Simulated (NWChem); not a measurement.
```json
[
 {"": "A", "SMILES": "[S]=[Cd]", "formula": "CdS", "geometry optimised at": "PBE-D3(BJ)/def2-SVP"},
 {"": "B", "SMILES": "C=C(F)/C=C\\F", "formula": "C4H4F2", "geometry optimised at": "PBE0/def2-SVP"},
 {"": "C", "SMILES": "FC(C(F)=C)=C", "formula": "C4H4F2", "geometry optimised at": "PBE0/def2-SVP"},
 {"": "D", "SMILES": "CC(F)=C=CF", "formula": "C4H4F2", "geometry optimised at": "PBE0/def2-SVP"}
]
```

**Question.** Rank by dipole moment, lowest first, as NWChem gives it at CAM-B3LYP/def2-SVP; def2 core potentials past Kr. Flexible species stand in one conformer each, which need not be the lowest.

**Answer.** C (0.00 D), D (2.08 D), B (2.43 D), A (5.44 D)
